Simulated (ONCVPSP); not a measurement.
Pseudopotential generation for carbon (C): ONCV, PW91, scalar-relativistic.

carbon, optimised norm-conserving Vanderbilt (ONCV), made with ONCVPSP 4.0.1 (PW91, scalar-relativistic). Core none, reference 1s2 2s2 2p2. Waves: 1s+2s: rc 0.40 bohr, ncon 4, nbas 9, qcut 34.1 1/bohr, 2 projectors; 2p: rc 2.35 bohr, ncon 4, nbas 9, qcut 4.6 1/bohr, 2 projectors, debl 1.6 Ha; d scattering state at 0.03 Ha: rc 1.90 bohr, ncon 4, nbas 7, qcut 5.6 1/bohr, 1 projector. Local part: polynomial inside 0.35 bohr (lpopt 3, dvloc0 -2 Ha). Core correction: none.

**Question.** Estimate the cutoffs (Ha) at which the residual kinetic energy of the hardest occupied pseudo-wave falls to 1 and 0.1 mHa per electron.

**Answer.** 390 Ha and 455 Ha.

**Question.** What does a ghost test show?

**Answer.** Ghosts flagged at negative energy: p at -36.0 eV; GHOST(+) flagged for d at 17.4 eV. A true bound ghost makes a file unfit for plane-wave use.

**Question.** Which valence shell sets the plane-wave cutoff?

**Answer.** 1s: 390 Ha for 1 mHa per electron, against 301 Ha for 2s.

**Question.** Tests: 1s2 2s2 2p1; 1s2 2s2 2p0; 1s2 2s1 2p0; 1s2 2s1 2p3. Which has the largest error in its energy relative to the reference configuration, and how large is it?

**Answer.** 1s2 2s1 2p0, with +1478 meV (all-electron minus pseudo) on +83.42 eV.

Time and hardware: the ONCVPSP run behind this needed 3.8 s of wall time on one thread (processor not recorded).
